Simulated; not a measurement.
Steps of a relaxation of CH₄ClNO₂W (`C[N]=[W](=[O])([OH])[Cl]`) with RKS PBE0-D4/def2-TZVP.

```sh
$ dft run in.yaml --threads 4 --pin off --events-out ev --progress --plain --max-ram 11315MiB
```

```yaml
crystal:
  periodic: [false, false, false]
  atoms:
    - {symbol: C, position_ang: [-0.198030, -1.404370, 1.289050]}
    - {symbol: N, position_ang: [-0.121500, -0.248630, 0.465630]}
    - {symbol: W, position_ang: [-0.229220, 0.883150, -0.908200]}
    - {symbol: O, position_ang: [-1.005030, 0.158110, -2.220990]}
    - {symbol: O, position_ang: [1.436870, 1.598490, -1.355010]}
    - {symbol: Cl, position_ang: [-1.600340, 2.488100, -0.229380]}
    - {symbol: H, position_ang: [0.798490, -1.833580, 1.444830]}
    - {symbol: H, position_ang: [-0.842860, -2.168060, 0.832040]}
    - {symbol: H, position_ang: [-0.607110, -1.146090, 2.273280]}
    - {symbol: H, position_ang: [2.368730, 1.672880, -1.591250]}
basis:
  gaussian: {orbitals: def2-TZVP}
hamiltonian: {xc: pbe0, dispersion: d4}
relax: {f_tol: 0.005, max_steps: 150}
```

Positions (Å) and forces (eV/Å) along the path, 13 of 15 steps:

```xyz
10
step=1 energy=-21031.1857 eV
C    -0.198   -1.404    1.289   -0.169    0.037   -0.348
N    -0.121   -0.249    0.466    0.072    0.942   -1.273
W    -0.229    0.883   -0.908    1.242   -1.249    1.993
O    -1.005    0.158   -2.221   -0.259   -0.670   -0.746
O     1.437    1.598   -1.355    0.347    0.190   -0.282
Cl   -1.600    2.488   -0.229   -0.714    0.939    0.402
H     0.798   -1.834    1.445   -0.032    0.039   -0.017
H    -0.843   -2.168    0.832    0.079    0.010    0.118
H    -0.607   -1.146    2.273    0.012    0.036   -0.068
H     2.369    1.673   -1.591   -0.578   -0.274    0.221
10
step=2 energy=-21031.3132 eV
C    -0.187   -1.382    1.248   -0.018    0.023   -0.043
N    -0.115   -0.209    0.456   -0.110    0.266   -0.089
W    -0.266    0.911   -0.872    0.348   -0.763   -0.202
O    -0.915    0.031   -2.194    0.029    0.414    0.459
O     1.410    1.574   -1.338    0.018    0.358   -0.159
Cl   -1.664    2.587   -0.181   -0.039   -0.080   -0.070
H     0.810   -1.817    1.380   -0.020    0.013   -0.021
H    -0.844   -2.138    0.800    0.050    0.039   -0.021
H    -0.574   -1.133    2.243    0.010   -0.006   -0.036
H     2.346    1.577   -1.543   -0.268   -0.264    0.182
10
step=3 energy=-21031.3380 eV
C    -0.181   -1.378    1.244   -0.032   -0.050    0.020
N    -0.109   -0.199    0.464    0.074   -0.160    0.232
W    -0.245    0.911   -0.861   -0.466   -0.033   -0.412
O    -0.980    0.075   -2.163    0.234    0.150    0.312
O     1.422    1.565   -1.349    0.125    0.348   -0.223
Cl   -1.677    2.573   -0.193    0.117   -0.089   -0.007
H     0.825   -1.778    1.422   -0.059    0.020   -0.005
H    -0.786   -2.153    0.757    0.047    0.067    0.022
H    -0.626   -1.148    2.221    0.026   -0.030   -0.076
H     2.356    1.531   -1.543   -0.066   -0.222    0.137
10
step=5 energy=-21031.3633 eV rejected
C    -0.160   -1.354    1.222    0.065    0.096   -0.100
N    -0.019   -0.149    0.482    0.018   -0.094    0.195
W    -0.250    0.953   -0.842    0.084    0.320    0.454
O    -0.959    0.062   -2.095   -0.298   -0.326   -0.486
O     1.388    1.665   -1.420    2.001   -0.732   -0.313
Cl   -1.726    2.548   -0.127    0.043    0.002   -0.020
H     0.827   -1.740    1.503   -0.091   -0.006   -0.009
H    -0.692   -2.118    0.641    0.048    0.020    0.050
H    -0.722   -1.156    2.144    0.047   -0.033   -0.074
H     2.312    1.288   -1.507   -1.917    0.753    0.304
10
step=6 energy=-21031.4036 eV
C    -0.167   -1.362    1.230    0.001   -0.047    0.002
N    -0.054   -0.169    0.479    0.054    0.054   -0.009
W    -0.251    0.927   -0.855   -0.043    0.105    0.039
O    -0.977    0.058   -2.127   -0.023   -0.071   -0.036
O     1.399    1.618   -1.405    0.098    0.134   -0.190
Cl   -1.696    2.559   -0.160    0.039   -0.010   -0.004
H     0.827   -1.762    1.456   -0.020   -0.014    0.009
H    -0.742   -2.124    0.691    0.020   -0.004    0.013
H    -0.667   -1.148    2.179   -0.002   -0.042    0.013
H     2.328    1.403   -1.488   -0.123   -0.105    0.163
10
step=7 energy=-21031.4307 eV
C    -0.154   -1.350    1.217   -0.017   -0.043    0.009
N    -0.033   -0.148    0.481    0.042    0.057   -0.025
W    -0.261    0.934   -0.861   -0.002    0.065    0.055
O    -1.000    0.041   -2.110   -0.019   -0.037   -0.029
O     1.388    1.613   -1.445    0.174    0.015   -0.160
Cl   -1.698    2.568   -0.158    0.029    0.002   -0.008
H     0.836   -1.753    1.452    0.000   -0.011    0.004
H    -0.723   -2.106    0.663    0.021   -0.002    0.008
H    -0.666   -1.150    2.164    0.000   -0.029    0.007
H     2.312    1.352   -1.404   -0.227   -0.016    0.138
10
step=8 energy=-21031.4371 eV
C    -0.138   -1.337    1.202   -0.014   -0.017    0.006
N    -0.005   -0.122    0.483    0.045    0.039   -0.027
W    -0.272    0.941   -0.870   -0.080   -0.064   -0.017
O    -1.033    0.024   -2.088   -0.018    0.025    0.018
O     1.372    1.596   -1.520    1.310   -0.480    0.335
Cl   -1.692    2.583   -0.158    0.014    0.028   -0.005
H     0.848   -1.743    1.447    0.010    0.000   -0.002
H    -0.696   -2.087    0.630    0.021    0.018   -0.001
H    -0.665   -1.155    2.145    0.011    0.000   -0.023
H     2.280    1.299   -1.271   -1.299    0.451   -0.285
10
step=9 energy=-21031.4610 eV
C    -0.123   -1.328    1.191   -0.044   -0.045   -0.017
N    -0.009   -0.115    0.466   -0.070    0.103    0.004
W    -0.295    0.942   -0.887    0.148   -0.206    0.212
O    -1.066    0.014   -2.090   -0.027    0.041   -0.078
O     1.379    1.548   -1.502    0.348   -0.048   -0.043
Cl   -1.685    2.610   -0.174   -0.005    0.031   -0.007
H     0.868   -1.734    1.416    0.008    0.021   -0.004
H    -0.689   -2.078    0.627    0.018   -0.002    0.009
H    -0.634   -1.147    2.142    0.015    0.002   -0.014
H     2.255    1.288   -1.189   -0.391    0.104   -0.061
10
step=10 energy=-21031.4697 eV
C    -0.121   -1.332    1.190    0.003    0.013    0.014
N    -0.021   -0.110    0.477    0.022   -0.100    0.045
W    -0.294    0.935   -0.885    0.010    0.146   -0.011
O    -1.093    0.030   -2.085   -0.027   -0.062   -0.057
O     1.379    1.512   -1.539    0.019   -0.001   -0.018
Cl   -1.653    2.632   -0.175    0.025    0.011   -0.006
H     0.877   -1.702    1.441    0.001   -0.018    0.007
H    -0.647   -2.097    0.610    0.008    0.004   -0.006
H    -0.662   -1.169    2.127   -0.012   -0.009    0.023
H     2.235    1.301   -1.161   -0.050    0.016    0.010
10
step=11 energy=-21031.4711 eV
C    -0.123   -1.337    1.193    0.020   -0.027   -0.003
N    -0.013   -0.121    0.472    0.003    0.024    0.003
W    -0.292    0.928   -0.888   -0.073   -0.069   -0.046
O    -1.101    0.022   -2.085    0.030    0.054    0.047
O     1.370    1.510   -1.557    0.059    0.014   -0.026
Cl   -1.620    2.644   -0.172   -0.011    0.005    0.002
H     0.871   -1.708    1.460   -0.004    0.001    0.007
H    -0.640   -2.106    0.610   -0.003    0.003    0.003
H    -0.677   -1.170    2.123   -0.005    0.000    0.006
H     2.225    1.339   -1.156   -0.016   -0.004    0.007
10
step=13 energy=-21031.4715 eV
C    -0.120   -1.336    1.192   -0.001   -0.001    0.002
N    -0.016   -0.119    0.471    0.008   -0.005   -0.011
W    -0.296    0.929   -0.890    0.000    0.002    0.019
O    -1.109    0.029   -2.086   -0.005   -0.003   -0.005
O     1.372    1.500   -1.562    0.009    0.002    0.004
Cl   -1.618    2.649   -0.170    0.000    0.000   -0.005
H     0.876   -1.698    1.468   -0.003    0.002   -0.001
H    -0.625   -2.110    0.605    0.002    0.002    0.001
H    -0.682   -1.174    2.117   -0.001    0.001   -0.001
H     2.218    1.329   -1.145   -0.009    0.000   -0.003
10
step=14 energy=-21031.4715 eV
C    -0.119   -1.336    1.192    0.000    0.003   -0.001
N    -0.014   -0.120    0.470    0.001    0.001   -0.004
W    -0.296    0.930   -0.890    0.004    0.001    0.000
O    -1.110    0.031   -2.087   -0.001    0.002    0.003
O     1.371    1.502   -1.562   -0.005   -0.003    0.001
Cl   -1.617    2.650   -0.169   -0.001   -0.002   -0.001
H     0.876   -1.697    1.472    0.001    0.000    0.000
H    -0.622   -2.112    0.604   -0.001   -0.002    0.000
H    -0.685   -1.173    2.115   -0.001    0.000    0.000
H     2.217    1.325   -1.146    0.004    0.001    0.001
10
step=15 energy=-21031.4715 eV
C    -0.119   -1.336    1.192    0.000    0.000    0.001
N    -0.013   -0.121    0.469    0.001    0.000    0.001
W    -0.296    0.930   -0.890    0.001    0.000   -0.001
O    -1.113    0.032   -2.085    0.000    0.001   -0.001
O     1.372    1.501   -1.563   -0.001    0.000    0.000
Cl   -1.617    2.649   -0.166    0.001    0.000   -0.001
H     0.875   -1.694    1.477    0.000    0.000    0.001
H    -0.618   -2.113    0.603   -0.001   -0.001    0.000
H    -0.690   -1.173    2.112    0.000   -0.001    0.000
H     2.218    1.325   -1.148   -0.002    0.000    0.000
```

Hardware: 4 threads of an Intel Xeon 6975P-C on a shared host. Wall time 51 s, peak host memory 0.73 GiB.
